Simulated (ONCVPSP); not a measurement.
## Np: one change to an ONCV potential, before and after

| Item | Value |
| --- | --- |
| Element | Np (Z = 93) |
| Generator | ONCVPSP 4.0.1 |
| Type | optimised norm-conserving Vanderbilt (ONCV) |
| Functional | LDA (Perdew-Wang 92) |
| Relativity | scalar-relativistic |
| Frozen core | [Xe] 4f14 5d10 |
| Valence charge | 15 |
| Reference configuration | 5f4 6s2 6p6 6d1 7s2 |
| Partial waves | 6s+7s: rc 2.55 bohr, ncon 4, nbas 8, qcut 6.2 1/bohr, 2 projectors; 6p: rc 2.40 bohr, ncon 4, nbas 8, qcut 4.6 1/bohr, 2 projectors, debl 3.8 Ha; 6d: rc 3.60 bohr, ncon 3, nbas 8, qcut 4.1 1/bohr, 2 projectors, debl 2 Ha; 5f: rc 1.60 bohr, ncon 4, nbas 9, qcut 10.3 1/bohr, 3 projectors, debl 0.6 Ha |
| Local potential | polynomial inside 1.60 bohr (lpopt 3, dvloc0 3 Ha) |
| Core correction | Teter function, fcfact 2.5, rcfact 1.55 |

Change: functional PBE.

Cutoffs: the cutoffs (Ha) at which the residual kinetic energy of the hardest occupied pseudo-wave falls to 1 and 0.1 mHa per electron; they do not see the model core or the augmentation charge, which bear on the density cutoff. Errors are all-electron minus pseudo energies relative to the spin-unpolarised reference configuration.

Question: Predict the effect on cutoff, ghosts and configuration errors.

Answer: The potential gets neither clearly harder nor softer (42 Ha and 47 Ha → 42 Ha and 47 Ha); of the 3 tests that both files solve, the error grows in 2 and shrinks in 0 by more than 15 % and 0.3 meV (median size 7.2 → 8.8 meV); neither file shows a bound ghost.

```tsv
quantity	base	changed
cutoff, loose	42 Ha	42 Ha
cutoff, tight	47 Ha	47 Ha
loose cutoff by channel	s 11 Ha, p 6.9 Ha, d 4.8 Ha, f 42 Ha	s 11 Ha, p 7.1 Ha, d 4.8 Ha, f 42 Ha
bound ghosts	none	none
GHOST(+) flags under 300 eV	s at 132.2 eV	s at 133.3 eV
tests with a reliable result	3 of 4	3 of 4
error for 5f4 6s2 6p6 6d1 7s1, meV [ΔE 7.04 → 6.82 eV]	-4.3	-4.8
error for 5f4 6s2 6p6 6d1 7s0, meV [ΔE 19.59 → 19.07 eV]	-13	-16
error for 5f4 6s2 6p6 6d2 7s1, meV [ΔE 2.13 → 2.11 eV]	-7.2	-8.8
s: phases at 2.58 bohr within 0.05 rad from the reference energy up to (Ha; the scan ends near 5)	3.6	3.6
p: phases at 2.43 bohr within 0.05 rad from the reference energy up to (Ha; the scan ends near 5)	to the end of the scan	to the end of the scan
d: phases at 3.66 bohr within 0.05 rad from the reference energy up to (Ha; the scan ends near 5)	3.0	3.1
f: phases at 1.62 bohr within 0.05 rad from the reference energy up to (Ha; the scan ends near 5)	to the end of the scan	to the end of the scan
rms error of d²Exc/dni dnj with the model core, mHa	1.93	1.78
```

The phases are scanned on a grid, which can step over a narrow ghost, so a range of agreement may be shorter than given.

Of two timed runs behind this, the shorter needed 5.5 s of wall time and the longer 5.7 s, on one thread (processor not recorded).
